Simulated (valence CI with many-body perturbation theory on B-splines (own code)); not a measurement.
Isoelectronic trend, 6 electrons, C to Rg105+

Calculated by relativistic CI+MBPT: four valence electrons over a frozen Dirac-Fock core [He], radial functions for each j: 11 s, 11 p, 9 d, 7 f, 5 g, 2 h, 1 i, with the one-electron correlation potential Σ1, the two-electron term Σ2, the three-electron term Σ3, Breit, model QED; selected CI, second order for the rest, scaled by the run's own slope (own B-spline code, finite nucleus). Basis and details of the method differ along the sequence, and some ions are missing.

Excitation energies in eV above the lowest level of each ion. Labels name the leading LS component, so a column can jump where levels mix; a blank means that no level of the computed list carries the label, and where several do, the lowest of them is shown. The ionisation energies from NIST are mostly theoretical or semi-empirical. By estimate, excited configurations hold to about 0.1 % in light ions and 0.5 % in heavy ones, terms of the ground configuration to 0.5 to 2 %, and small fine-structure intervals to 10 cm⁻¹ or more; near the neutral end and where shells cross, configurations can be misplaced by 0.1 to 0.6 eV.

```
   Ion  Lowest level  IE (eV)  IE, NIST (eV)  2s2 2p2 3P_2  2s 2p3 3P°_2  2s 2p3 5S°_2  2s 2p3 3P°_0  2s 2p3 1P°_1  2s 2p3 1D°_2  2s 2p3 3P°_1
     C  2s2 2p2 3P_0   11.254        11.2603      0.006921                       4.175         9.334                                          
  Si8+  2s2 2p2 3P_0    351.2  351.28 ± 0.06        0.7944         42.68         18.61         42.67         61.14         54.64         42.67
 Sc15+  2s2 2p2 3P_0   1009.5   1008.6 ± 0.4         5.584         78.69         37.62         77.96         108.8         97.47         78.17
 Ni22+  2s2 2p2 3P_0   2010.8   2008.1 ± 1.3         20.07         137.0         72.68         132.0         181.2         161.8         133.7
 Br29+  2s2 2p2 3P_0   3366.8       3361 ± 3         52.53                       134.3         224.5         308.7         237.1         229.6
 Tc37+  2s2 2p2 3P_0   5370.7       5361 ± 6         253.0         532.3         246.9         411.4         574.7         430.6         436.8
 Sn44+  2s2 2p2 3P_0     7544       7531 ± 8         492.8         399.2                       685.6         972.8         708.7         712.7
 La51+  2s2 2p2 3P_0    10137      10136 ± 4         881.9         627.3          1035          1112          1599          1138          1142
 Gd58+  2s2 2p2 3P_0    13185      13183 ± 6          1481         963.0          1663          1752          2544          1781          1785
 Lu65+  2s2 2p2 3P_0    16732     16730 ± 30          2370          1447          2585          2687          3930          2718          2723
 Pt72+  2s2 2p2 3P_0    20838     20840 ± 70          3656          2135          3909          4024          2229          4057          4062
 Rn80+  2s2 2p2 3P_0    26315    26310 ± 150          5796          3261          6098          6230          3369          6264          6270
 Bk91+  2s2 2p2 3P_0    35517    35500 ± 300         10480          5685         10850         11010          5815         11040         11050
 Rf98+  2s2 2p2 3P_0    42658    42700 ± 500         15030          8003         15440         15620          8149         15650         15660
Rg105+  2s2 2p2 3P_0    51129                        21470         11210         21860         22050         11380         22090         22100
```

Problem. Does the computed ground configuration or its J change in this range?

Solution. No, it stays 2s2 2p2 with J = 0; its leading component is 94 % 3P at the start and 67 % 3P at the end, where the leading jj configuration holds 100 %.

Shares of the ionisation energy in eV, for some of the ions:

```csv
Ion,Σ1,Σ2,Σ3,Breit,QED
C,0.0553,-0.0101,-0.00646,-0.000497,0.000335
Sc15+,0.276,-0.0159,-0.0631,-0.454,0.0191
Br29+,0.337,-0.0358,-0.0754,-3.04,0.103
Sn44+,0.398,-0.0440,-0.0901,-10.3,0.235
Gd58+,0.470,-0.0363,-0.115,-24.0,0.133
Pt72+,0.575,-0.0120,-0.160,-48.2,-0.907
Bk91+,0.852,0.0776,-0.293,-111,-7.37
Rg105+,1.30,0.272,-0.546,-201,-22.9
```

Cost: 15 timed runs behind this took 2.5 to 8.5 min of wall time each (median 3.9 min), on one thread of various Arm Neoverse and Intel Xeon processors. The hosts were shared, so the times are rough.
